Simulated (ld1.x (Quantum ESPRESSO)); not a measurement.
## PBE ultrasoft dataset for O (Z = 8), scalar-relativistic all-electron reference.

oxygen, ultrasoft, made with ld1.x (Quantum ESPRESSO) 7.5 (PBE, scalar-relativistic). Core [He], reference 2s2 2p3 (charge +1). Waves: 2s (bound): rcut 0.65, rcutus 0.75 bohr; 2s channel at 0.45 Ry: rcut 0.65, rcutus 0.75 bohr; 2p (bound): rcut 1.15, rcutus 1.50 bohr; 2p channel at -0.85 Ry: rcut 1.15, rcutus 1.50 bohr; 3d channel at 0.05 Ry: rcut 1.15, rcutus 1.30 bohr. Local part: all-electron potential smoothed inside 1.10 bohr (lloc = -1). Core correction: none. Augmentation charge: built from norm-conserving waves at rcut, not smoothed further.

All-electron outer shells of the reference configuration (PBE, scalar-relativistic, ld1.x):

```tsv
shell	level (eV)	outermost node (bohr)	outermost maximum (bohr)
2s	-39.66	0.28	0.86
2p	-24.45	–	0.79
```

What the tests gave:

```
Largest excitation error                  : +852 meV (all-electron minus pseudo) for 2s2 2p0, out of 7 test configurations
Lowest eigenvalue of the overlap operator : -0.39 (s channel); it is negative, so in a basis up to 400 Ry S is not positive definite and the file is unfit for use
```

The ghost test of this file was not conclusive. Its overlap operator is not positive definite in a basis up to 400 Ry (lowest eigenvalue s -0.39), so the file is unfit for use: the generalised eigenproblem breaks down once the basis is large enough, and its test numbers describe a broken file.

Generation and tests took about 1 s on one core of a shared server CPU.
